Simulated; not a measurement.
Problem. Coherent X-ray form factor from a spherical all-electron density. All-electron calculation, Dirac Kohn-Sham, PBE, spin-unpolarised, spherical densities, point nucleus. Program: a radial shooting solver on a logarithmic mesh with Libxc functionals.

sin(theta)/lambda (1/angstrom),f0 (electrons)
0.05,82.673
0.1,79.330
0.15,75.146
0.2,70.891
0.25,66.850
0.3,63.073
0.4,56.255
0.5,50.360
0.6,45.339
0.8,37.416
1,31.326
1.25,25.320
1.5,20.860
2,15.729

The species is in the configuration that NIST lists as its ground one. Which atom or ion scatters so?

Solution. Neutral polonium, [Hg] 6p4. Extrapolating in s^2 from the first two rows gives f0(0) = 83.8, near the electron count 84; among species with that count, the fall with angle is slower the higher Z, and the table is that of Z = 84; from so few rows the species is fixed only to a neighbour or two.

The calculation behind this took 0.18 s (wall time) on one thread (processor not recorded).
